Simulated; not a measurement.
Species: Rf+. Configuration: [Rn] 5f14 6d1 7s2. Method: scalar-relativistic Kohn-Sham, PBE, spin-polarised, spherical densities, finite nucleus; open shells are filled with parallel spins first (spin-orbit coupling, left out, can overturn this in heavy ions); Fermi nuclear charge, rms radius 5.95 fm (estimated from 0.836 A^(1/3) + 0.57 fm); computed with a radial shooting solver on a logarithmic mesh with Libxc functionals. Some entries of the table are withheld. Estimate them.

orbital  occ.  eigenvalue (hartree)  <r> (bohr)
1s down     1             -5793.666     0.01124
1s up       1             -5793.666     0.01124
2s up       1             -1138.771     0.04712
2s down     1             -1138.770     0.04712
2p up       3             -897.4345     0.04576
2p down     3             -897.4340     0.04576
3s up       1             -298.6431      0.1222
3s down     1             -298.6430      0.1222
3p up       3             -233.4210      0.1295
3p down     3             -233.4210      0.1295
3d up       5             -187.3390      0.1187
3d down     5             -187.3387      0.1187
4s up       1             -81.60407      0.2615
4s down     1             -81.60369      0.2615
4p up       3             -60.41805      0.2876
4p down     3             -60.41770      0.2876
4d up       5             -42.85230      0.2969
4d down     5             -42.85187      0.2969
4f up       7             -25.55533      0.2850
4f down     7             -25.55496      0.2850
5s up       1             -19.55134      0.5253
5s down     1             -19.55043      0.5253
5p up       3             -12.67408      0.5998
5p down     3             -12.67340      0.5998
5d up       5              -6.53817      0.6881
5d down     5              -6.53757      0.6881
6s up       1              -3.14790       1.141
6s down     1              -3.14116       1.139
6p up       3              -1.54017       1.455
6p down     3              -1.52555       1.450
5f up       7              -0.95376      0.9410
5f down     7              -0.94998      0.9380
7s up       1                   (1)       3.016
7s down     1                   (2)       3.046
6d up       1                   (3)       2.439
6d down     0                   (4)       2.460

Answer. 
(1) 7s up eigenvalue (hartree): -0.46740
(2) 7s down eigenvalue (hartree): -0.44714
(3) 6d up eigenvalue (hartree): -0.35502
(4) 6d down eigenvalue (hartree): -0.33329

Run time: the calculation behind this took 0.41 s of wall time on one thread (processor not recorded).
